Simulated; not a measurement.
Reactions of CH$_{6}$AlClSi (`C[SiH]([AlH2])Cl`).

Computed with an electronic-structure code on PBE0-D4/def2-TZVP structures; ΔE is electronic, products minus reactants. CBS: MP2 limit from def2 TZ/QZ plus the TZ coupled-cluster correction, frozen cores. This one scheme is used for every species. Each species was taken in one conformer, which may not be the lowest.

(1) Order these by ΔE at CCSD(T)/CBS, lowest first. (Best estimate.)
A. `C[SiH]([AlH2])Cl` → `[AlH2][Cl]` + `C[SiH]`
B. `C[SiH]([AlH2])Cl` + `BS` → `BS[SiH](C)Cl` + `[AlH3]`
C. `C[SiH]([AlH2])Cl` + `O[SiH3]` → `C[SiH]([AlH2])O[SiH3]` + HCl
D. `C[SiH]([AlH2])Cl` + `N=C=CO` → `N=C=C[O][AlH2]` + `C[SiH2]Cl`
E. `C[SiH]([AlH2])Cl` + `[NH2][AlH2]` → `C[SiH](Cl)[NH][AlH2]` + `[AlH3]`
F. `C[SiH]([AlH2])Cl` + NH₃ → `C[SiH](N)[AlH2]` + HCl
G. `C[SiH]([AlH2])Cl` + SiH₄ → `[AlH2][SiH]([SiH3])Cl` + CH₄

Largest T1 diagnostic: 0.015, for `N=C=C[O][AlH2]`.

## Answers

(1) D (-36.2 kcal/mol), E (-18.4 kcal/mol), B (-14.8 kcal/mol), G (-2.8 kcal/mol), C (-0.5 kcal/mol), F (+14.9 kcal/mol), A (+38.3 kcal/mol).

Wall times of runs on species here: PBE0-D4/def2-TZVP vibrational analysis (16 runs), 1.5 s to 4.3 min each. They ran on 2 to 4 threads of various AMD EPYC and Arm Neoverse processors (where recorded). Some shared hosts; development build.
